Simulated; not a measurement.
Computed order of ionisation of fermium. At each step one electron was removed from each of the four highest sub-shells of the ion before, moves of one valence electron (up to charge 6) and the configuration listed by NIST were tried, and the lowest configuration was kept. Method: non-relativistic Kohn-Sham, PBE, spin-polarised, spherical densities, point nucleus; computed with a radial shooting solver on a logarithmic mesh with Libxc functionals. Open shells are filled with parallel spins first.

| species | lowest configuration found | NIST configuration | margin to the next tried (eV) | IE (eV) | NIST IE (eV) | kind |
|---|---|---|---|---|---|---|
| Fm | [Rn] 5f13 7s1 | [Rn] 5f12 7s2 lies 7.147 eV higher | 1.452 | 4.200 | 6.5 | semi-emp. |
| Fm+ | [Rn] 5f13 | [Rn] 5f12 7s1 lies 8.314 eV higher | 8.314 | 18.873 | 12.4 | semi-emp. |
| Fm2+ | [Rn] 5f12 | same | 9.876 | 34.140 | 23.2 | semi-emp. |
| Fm3+ | [Rn] 5f11 | same | 7.183 | 50.811 | 39.3 | semi-emp. |
| Fm4+ | [Rn] 5f10 | same | 4.080 | 68.668 | 55 | theory |
| Fm5+ | [Rn] 5f9 | same | 0.635 | 84.466 | 74 | theory |
| Fm6+ | [Hg] 5f9 6p5 | [Rn] 5f8 lies 3.101 eV higher | 3.101 | 98.074 | 93 | theory |
| Fm7+ | [Hg] 5f9 6p4 | differs (not computed) | 5.339 | 111.86 | 120 | theory |
| Fm8+ | [Hg] 5f9 6p3 | differs (not computed) | 7.837 | 131.49 | 136 | theory |
| Fm9+ | [Hg] 5f9 6p2 | differs (not computed) | 4.882 | 146.50 | 162 | theory |
| Fm10+ | [Hg] 5f9 6p1 | differs (not computed) | 7.589 | 161.69 | 185 | theory |
| Fm11+ | [Hg] 5f9 | differs (not computed) | 10.542 | 190.80 | 209 | theory |
| Fm12+ | [Hg] 5f8 | differs (not computed) | 5.270 | 214.07 | 237 | theory |
| Fm13+ | [Hg] 5f7 | differs (not computed) | 0.994 | 234.53 | 257 | theory |

Reference values: NIST Atomic Spectra Database (exp. = measured, semi-emp. = semi-empirical, theory = theoretical value adopted there). Relativity is left out here, which matters for elements this heavy. Open shells are spherical and high-spin; term and fine-structure splittings are not resolved. Tried without a valid solution: [Rn] 5f14.

Cost: 15 timed runs behind this took 0.17 to 0.24 s of wall time each (median 0.19 s), on one thread (processor not recorded).
